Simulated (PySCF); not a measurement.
Run times: lithium in def2-QZVPPD

Measured wall times of calculations with PySCF 2.14 in def2-QZVPPD (6s4p2d1f, 35 functions), with no relativity, point nucleus, run from one Python driver. Hardware: 1 thread of Neoverse-V1 on a shared host, 1.3 GiB allowed. The two-electron integrals over 35 functions were computed once and kept in memory (0.11 CPU seconds with the set-up); the times below exclude them.

Launch command (the driver calls PySCF for each step listed in the task file):

```bash
OMP_NUM_THREADS=1 python atomrun2.py TASK.json OUT
```

| species | step | iterations | wall time (s) |
| --- | --- | --- | --- |
| Li [He] 2s1 | CCSD(T) (3 electrons, 34 virtual orbitals) | 8 | 0.48 |
| Li [He] 2s1 | CCSDT (3 electrons, 34 virtual orbitals) |  | 1.9 |
| Li+ 1s2 | CCSD(T) (2 electrons, 34 virtual orbitals) | 6 | 0.11 |
| Li- [He] 2s2 | CCSD(T) (4 electrons, 33 virtual orbitals) | 12 | 0.24 |
| Li- [He] 2s2 | CCSDT (4 electrons, 33 virtual orbitals) |  | 4.8 |
| Li [He] 2p1 | CCSD(T) (3 electrons, 34 virtual orbitals) | 8 | 0.45 |
| Li [He] 2p1 | CCSDT (3 electrons, 34 virtual orbitals) |  | 2.1 |

Peak memory of the process: 0.3 GiB. Times on a shared host vary from run to run.
